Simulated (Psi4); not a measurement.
## MP2, SCS-MP2 and SOS-MP2 from spin components

System: C₃H₃F₃ (SMILES F/C=C\C(F)F), singlet, at a GFN2-xTB geometry. Level: MP2/cc-pVDZ (Psi4). Sums are taken with unrounded values, so a last digit can differ.

The Psi4 input:
```
memory 2 GB

molecule mol {
0 1
F    -1.798754    1.171437   -0.491576
C    -1.651994    0.158009    0.363205
C    -0.495275   -0.450400    0.550707
C     0.763124   -0.071613   -0.169002
F     1.732331    0.269328    0.718097
F     1.251034   -1.132439   -0.861202
H    -2.576235   -0.089558    0.864609
H    -0.414099   -1.265952    1.249842
H     0.633710    0.764607   -0.871782
}

set {
  basis cc-pvdz
  reference rhf
  freeze_core true
}

energy('mp2')
print_variables()
```

It gave an SCF energy of -413.655962 Eh, a same-spin correlation energy of -0.250134 Eh and an opposite-spin one of -0.695197 Eh.

### Question
Work out the MP2, SCS-MP2 (6/5 and 1/3) and SOS-MP2 (1.3 and 0) correlation and total energies.

### Answer
MP2: -0.695197 + (-0.250134) = -0.945331 Eh, total -414.601294 Eh, as the program printed. SCS-MP2: 1.2 × (-0.695197) + (-0.250134)/3 = -0.917615 Eh, total -414.573577 Eh. SOS-MP2: 1.3 × (-0.695197) = -0.903757 Eh, total -414.559719 Eh. Opposite spins carry 74 % of the MP2 correlation; same-spin pairs are already kept apart by exchange.
